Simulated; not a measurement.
All-electron atom: the vanadium ion V6+ in [He] 2s2 2p5.5 3s2 3p5.5 (fractional occupations, a model configuration). Calculated with a radial shooting solver on a logarithmic mesh with Libxc functionals: non-relativistic Kohn-Sham, PBE, spin-unpolarised, spherical densities, point nucleus.

Normalised radial functions P(r) = r R(r), r in bohr:

```
   r/bohr * 3p, o 4s (the largest magnitude, 1.14, reaches the edge; | marks zero, & curves that meet)
 0.003613                             *o
 0.004668                             *o
 0.005981                             * o
 0.007726                             * o
 0.009901                             * o
  0.01279                             |* o
  0.01639                             |* o
  0.02117                             |*  o
  0.02735                             | * o
  0.03505                             |  *o
  0.04527                             |   &
  0.05801                             |  o  *
  0.07494                             |o       *
  0.09603                            o|          *
    0.124                         o   |             *
    0.159                       o     |              *
   0.2053                      o      |            *
   0.2652                       o     |        *
   0.3399                           o *
   0.4391                  *          |    o
   0.5626        *                    |         o
   0.7268  *                          |          o
   0.9314   *                         |    o
    1.203          *           o      |
    1.542            o     *          |
    1.991         o               *   |
    2.572               o            *|
    3.297                      o      *
    4.258                           o *
    5.457                             &
```

3p: eigenvalue -143.35 eV, 1 radial node at r = 0.342 bohr, <r> = 0.903 bohr, 90 % of the charge inside 1.36 bohr. 4s (empty): eigenvalue -65.505 eV, 3 radial nodes at r = 0.0876, 0.362, 1.04 bohr, <r> = 1.99 bohr, 90 % of the charge inside 2.82 bohr.

The calculation behind this took 0.08 s (wall time) on one thread (processor not recorded).
